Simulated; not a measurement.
Two members of one family (Series BCl2X), computed with an electronic-structure code in the gas phase. The two geometries come from different levels. Binding counts from free atoms in the multiplicity of their measured ground term, without zero-point energy. The structures are stationary points that may keep the symmetry of their start.

First: BCl2Et (singlet, charge 0, r2SCAN-D4/def2-SVP geometry).

| atom | x (Å) | y (Å) | z (Å) |
| --- | --- | --- | --- |
| B1 | -1.073 | 0.752 | -0.410 |
| Cl2 | -2.509 | 0.625 | 0.605 |
| Cl3 | -0.760 | 2.296 | -1.199 |
| C4 | -0.065 | -0.434 | -0.522 |
| C5 | 0.939 | -0.375 | 0.648 |
| H6 | 0.482 | -0.385 | -1.479 |
| H7 | -0.606 | -1.395 | -0.491 |
| H8 | 1.659 | -1.206 | 0.592 |
| H9 | 1.511 | 0.566 | 0.637 |
| H10 | 0.423 | -0.444 | 1.619 |

```csv
level,HOMO (eV),LUMO (eV),gap (eV),binding per atom (eV)
PBE-D4/def2-SVP,-7.26,-1.95,5.31,4.10
PBE0-D4/def2-SVP,-8.72,-1.05,7.67,4.05
PBE0-D4/def2-TZVP,-8.82,-1.30,7.53,4.00
PBE0-D4/def2-TZVPD,-8.85,-1.38,7.47,4.00
ωB97M-V/def2-TZVP,-11.09,0.78,11.86,3.98
```

Second: BCl2Ph (singlet, charge 0, PBE-D4/def2-SVP geometry).

```xyz
14

B     0.320   -2.358   -0.201
Cl    1.053   -3.071   -1.644
Cl   -0.167   -3.469    1.086
C     0.112   -0.826   -0.071
C     0.505    0.056   -1.109
C     0.318    1.439   -0.993
C    -0.267    1.971    0.168
C    -0.665    1.117    1.211
C    -0.477   -0.264    1.091
H     0.963   -0.361   -2.019
H     0.630    2.107   -1.809
H    -0.414    3.058    0.261
H    -1.123    1.535    2.120
H    -0.788   -0.934    1.908
```

Q: What does the change do? Estimate second minus first.

A: 
```
             level  Δ HOMO (eV)  Δ LUMO (eV)  Δ gap (eV)  Δ binding per atom (eV)
   PBE-D4/def2-SVP         0.67        -0.82       -1.49                     1.06
  PBE0-D4/def2-SVP         1.09        -0.97       -2.06                     1.00
 PBE0-D4/def2-TZVP         1.16        -0.87       -2.03                     0.97
PBE0-D4/def2-TZVPD         1.16        -0.84       -2.00                     0.97
 ωB97M-V/def2-TZVP         1.35        -0.98       -2.33                     0.91
```

Run times: 19 timed runs behind this (inputs of 10 to 14 atoms) took 2.1 to 37 s of wall time each (median 9 s), on 2 to 4 threads of AMD EPYC 7R13 or Intel Xeon at 2.5 GHz, plus one NVIDIA H100 GPU for 7 of the runs. For example: PBE-D4/def2-SVP single point (2 runs, 10 to 14 atoms), 2.1 to 3.2 s each on 2 to 4 threads; r2SCAN-D4/def2-SVP relaxation (10 atoms), 37 s on 4 threads. Launch command of the longest: `dft run in.yaml --threads 4 --pin off --events-out ev --progress --plain --max-ram 3916MiB`. The times give a sense of scale, and aren't a controlled comparison. The hosts and some GPUs were shared with other jobs. The program was a development build.
